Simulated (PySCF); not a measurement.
# Mayer bond orders and bond lengths

Species: C₂H₄Cl₃FSi.
Numbering: `[F:1][SiH2:2][C:3]([Cl:4])([Cl:5])[CH2:6][Cl:7]` (hydrogens: H8, H9 on Si2; H10, H11 on C6)

Cartesian coordinates in Å at the GFN2-xTB level; atoms count from 1:
```xyz
11
C2H4Cl3FSi angstrom
F      1.8211   -0.4208    1.2371
Si     1.4126   -0.5218   -0.3124
C     -0.5102   -0.3442   -0.2978
Cl    -1.0556   -0.1039   -1.9804
Cl    -1.2343   -1.8670    0.3029
C     -1.0409    0.7723    0.5697
Cl    -0.1996    2.2761    0.1543
H      2.0293    0.5884   -1.0046
H      1.7206   -1.8700   -0.7419
H     -0.8267    0.5589    1.6179
H     -2.1110    0.9346    0.4292
```

Bond orders from the PBE0/pcSseg-1 density (PySCF). Isolated species at its GFN2-xTB geometry (one conformer only).

Question: How far do the computed orders between heavy atoms stray from the drawn ones?

Answer: The largest departure is 0.291, at Si2–C3 (drawn single, 0.709). Drawn single, order below 0.88: Si2–C3 (0.709).

Question: Set the Mayer orders of the bonds beside their lengths.

Answer: 
```json
{"bond": "F1–Si2", "drawn as": "single", "length (Å)": "1.606", "Mayer order": "0.934"}
{"bond": "Si2–C3", "drawn as": "single", "length (Å)": "1.931", "Mayer order": "0.709"}
{"bond": "C3–Cl4", "drawn as": "single", "length (Å)": "1.785", "Mayer order": "1.015"}
{"bond": "C3–Cl5", "drawn as": "single", "length (Å)": "1.790", "Mayer order": "1.023"}
{"bond": "C3–C6", "drawn as": "single", "length (Å)": "1.510", "Mayer order": "0.924"}
{"bond": "C6–Cl7", "drawn as": "single", "length (Å)": "1.773", "Mayer order": "0.988"}
{"bond": "Si2–H8", "drawn as": "single", "length (Å)": "1.446", "Mayer order": "0.923"}
{"bond": "Si2–H9", "drawn as": "single", "length (Å)": "1.448", "Mayer order": "0.922"}
{"bond": "C6–H10", "drawn as": "single", "length (Å)": "1.091", "Mayer order": "0.921"}
{"bond": "C6–H11", "drawn as": "single", "length (Å)": "1.091", "Mayer order": "0.927"}
```

By pair of heavy elements: C–Cl: lowest C6–Cl7 (0.988, 1.773 Å), highest C3–Cl5 (1.023, 1.790 Å); in 2 of the 3 pairs the longer bond (by over 0.003 Å) has the higher order (by 0.02 or more).

Question: Sum the orders of all bonds at each heavy atom with more than one neighbour and set the sums beside the valence in the SMILES.

Answer: Si2 3.488 (drawn 4), C3 3.671 (drawn 4), C6 3.760 (drawn 4). Orders between atoms that aren't bonded are not in these sums.

The Mayer order sums products of elements of PS (density times overlap matrix) between the two atoms' basis functions, so it depends on the basis set.

Time and hardware: the PBE0/pcSseg-1 NMR shielding run behind this (11 atoms in its input) needed 31 s (wall time) on one thread of Arm Neoverse V1, with a peak memory of 0.75 GiB. The host was shared with other jobs, which can slow a run.
